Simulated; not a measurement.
Input (PBE0/STO-3G):

Input:
```yaml
crystal:
  periodic: [false, false, false]
  atoms:
    - {symbol: Si, position_ang: [-2.05072867, 0.35318505, 0.04603899]}
    - {symbol: C, position_ang: [-0.22884696, 0.02048084, -0.00183358]}
    - {symbol: C, position_ang: [0.40975864, -1.10990902, -0.39190550]}
    - {symbol: O, position_ang: [1.73252088, -1.06830661, -0.32239768]}
    - {symbol: C, position_ang: [2.03237576, 0.19782605, 0.15610305]}
    - {symbol: C, position_ang: [0.88661484, 0.88397583, 0.36182003]}
    - {symbol: H, position_ang: [-2.47906752, 0.67984543, 1.42655003]}
    - {symbol: H, position_ang: [-2.38701160, 1.50727580, -0.82055217]}
    - {symbol: H, position_ang: [-2.77142120, -0.84864502, -0.42602441]}
    - {symbol: H, position_ang: [3.07769547, 0.41504941, 0.27891236]}
    - {symbol: H, position_ang: [0.81042551, 1.89409431, 0.73064573]}
basis:
  gaussian:
    orbitals: STO-3G
hamiltonian:
  xc: {name: PBE0}
magnetization: {spin_polarized: true, initial_magnetization: 1}
```

Output:

```
Functional definition: PBE0
integrals: 0.01 GiB planned
520 factors; integrals over basis functions are off by at most 4.1e-5 eV
0.09 GiB of the device are held for the grids
0.11 GiB of device memory are held for the factors and their scratch space
mean field: 0.14 GiB planned
mean field evaluation 1: about -13969.3549 eV, gradient 1.2e1 eV
mean field evaluation 2: about -13969.4127 eV, gradient 1.4e1 eV
mean field evaluation 4: about -13970.4929 eV, gradient 7.1e-1 eV
mean field evaluation 8: about -13970.4472 eV, gradient 9.5e-2 eV
mean field evaluation 16: about -13970.4476 eV, gradient 6.4e-4 eV
mean field -13970.44763588 eV, -513.4044811091 hartree, gradient 3.3e-5 eV, S^2 0.763458; 0 other end points of the search recorded, 0 dependent functions left out
reference -13970.44765226 eV, -513.4044817110 hartree; 26, 25 occupied and 13, 14 virtual orbitals, 520 factors
Total energy: -13970.44765226 eV, -513.4044817110 hartree
```
